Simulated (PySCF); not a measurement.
Geometries of 2 isomers of C5H9NO, from PySCF, PBE0-D3(BJ)/def2-SVP geometry optimisation, gas phase. One conformer each, no zero-point energy, no frequencies.

**Question.** Which is lower in electronic energy at this level?
A.
```xyz
16
angstrom
O      2.935    1.315    0.222
C      2.393    0.261   -0.028
N      1.063    0.039    0.056
C      0.132    1.083    0.456
C     -1.228    0.490    0.100
C     -1.008   -1.011    0.276
C      0.403   -1.215   -0.269
H      2.955   -0.648   -0.358
H      0.222    1.284    1.539
H      0.363    2.025   -0.063
H     -2.043    0.888    0.722
H     -1.475    0.714   -0.951
H     -1.039   -1.275    1.346
H     -1.756   -1.630   -0.240
H      0.382   -1.386   -1.361
H      0.919   -2.074    0.191
```
B.
```xyz
16
angstrom
C      2.551    0.639   -0.009
C      1.477   -0.414   -0.106
O      1.605   -1.439   -0.736
N      0.368   -0.149    0.688
C     -0.809    0.063    0.258
C     -1.185    0.160   -1.194
C     -1.920    0.250    1.247
H      2.138    1.636   -0.226
H      2.942    0.669    1.019
H      3.362    0.400   -0.707
H     -2.024   -0.521   -1.410
H     -1.541    1.178   -1.421
H     -0.352   -0.097   -1.859
H     -2.417    1.222    1.094
H     -2.690   -0.526    1.105
H     -1.532    0.194    2.271
```

**Answer.** A. That is `C1N(CCC1)C=O` (N-formylpyrrolidine), 11.1 kcal/mol below the other.

| SMILES | atoms numbered as above | E (Eh) | relative (kcal/mol) | relative (kJ/mol) | dipole (D) |
| --- | --- | --- | --- | --- | --- |
| O=CN1CCCC1 | [O:1]=[CH:2][N:3]1[CH2:4][CH2:5][CH2:6][CH2:7]1 | -325.33608 | 0.0 | 0.0 | 4.25 |
| CC(=O)N=C(C)C | [CH3:1][C:2](=[O:3])[N:4]=[C:5]([CH3:6])[CH3:7] | -325.31840 | 11.1 | 46.4 | 3.51 |

As drawn, the higher has a C=N bond, which the lower lacks.

Cost: of two timed runs behind this (PBE0-D3(BJ)/def2-SVP geometry optimisation; inputs of 16 atoms), the shorter took 24 s of wall time and the longer 39 s, on one thread of Intel Xeon 6975P-C (where recorded). Some hosts were shared, so the times are rough.
